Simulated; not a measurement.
The numbers below are computed, except where a source is named.
Initial-state core-level shifts of the neptunium ion Np+ when its valence configuration changes from [Rn] 5f4 6d1 7s1. Code: a radial shooting solver on a logarithmic mesh with Libxc functionals. Model: Dirac Kohn-Sham, BLYP, spin-unpolarised, spherical densities, finite nucleus; open shells are shared between the two j in proportion to 2j + 1; Fermi nuclear charge, rms radius 5.7436 fm. Shifts are changes of the shell-averaged eigenvalues in eV (positive: less bound); the change of the density at the nucleus, which sets a Mossbauer isomer shift, is in e/bohr^3, on a base of 6.757e+06.

valence                       2s       3p       3d       6s  density at nucleus
5f4 6d1.5 7s0.5           +0.592   +0.582   +0.585   +0.613              -103.7
5f4 7s2                   -1.306   -1.283   -1.289   -1.330              +227.3
5f4.5 6d1 7s0.5           +2.687   +2.826   +2.822   +2.022              -152.7
5f3 6d1.5 7s0.5 7p1       -6.772   -7.116   -7.102   -5.022               +38.3
5f3 6d1 7s1 7p1           -7.544   -7.876   -7.866   -5.766              +166.6
5f4 6d1 7p1               -1.306   -1.300   -1.300   -1.311              -189.7
5f4 7s1 7p1               -2.648   -2.618   -2.624   -2.666               +38.1
5f3.5 6d1.5 7s0.5 7p0.5   -2.962   -3.129   -3.120   -2.151               -37.1
5f2 6d1.5 7s0.5 7p2      -15.006  -15.756  -15.731  -10.955              +211.3

Time and hardware: 10 timed runs behind this took 0.26 to 0.31 s of wall time each (median 0.29 s), on one thread (processor not recorded).
